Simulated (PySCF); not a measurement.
$^{31}$P chemical shifts

- shielding tensors at PBE0/pcSseg-1 (GIAO)
- geometry from GFN2-xTB
- program: PySCF
- averaged over atoms made equivalent by symmetry, fast rotation or ring inversion, one conformer, no solvent model, non-relativistic

Shieldings were converted by a linear fit to measured shifts: $^{31}$P (scatter 18.1 ppm rms vs H3PO4, solution or neat liquid). A few per cent of atoms miss by over 2 rms, more outside the fitted compound classes.

(1) Give the $^{31}$P shifts of `CCC(C)(C)[P@@H](C)=O`, `C[P@]1(=S)CC=C(C(F)(F)F)C1`, `COCCP(C)(C)=O`, `CC[P@](C)(=O)COC`, `C#CCP(C)(C)=O`.

(2) Order these by $^{31}$P shift, lowest first.
A. C/C=C\P1(=O)CC1
B. CC(C)(C)[P@@](C)(=O)O
C. CC(C)CP(C)(C)=O
D. C#C[P@@](C)(=O)CC

Answers

(1) 
```csv
compound,environment,δ (ppm)
CCC(C)(C)[P@@H](C)=O,"phosphorus bonded to 2 C, O, H",11.6
C[P@]1(=S)CC=C(C(F)(F)F)C1,"phosphorus bonded to 3 C, S, in a 5-membered ring",48.9
COCCP(C)(C)=O,"phosphorus bonded to 3 C, O",11.7
CC[P@](C)(=O)COC,"phosphorus bonded to 3 C, O",22.1
C#CCP(C)(C)=O,"phosphorus bonded to 3 C, O",18.1
```

(2) A (-69.4 ppm, phosphorus bonded to 3 C, O, in a 3-membered ring), D (-4.2 ppm, phosphorus bonded to 3 C, O), C (14.4 ppm, phosphorus bonded to 3 C, O), B (48.3 ppm, phosphorus bonded to 2 C, 2 O).

Run times: 9 timed runs behind this (PBE0/pcSseg-1 NMR shielding; inputs of 16 to 23 atoms) took 19 s to 1.8 min of wall time each (median 65 s), on one thread of various AMD EPYC and Arm Neoverse processors (where recorded). Some hosts were shared with other jobs, which can slow a run.
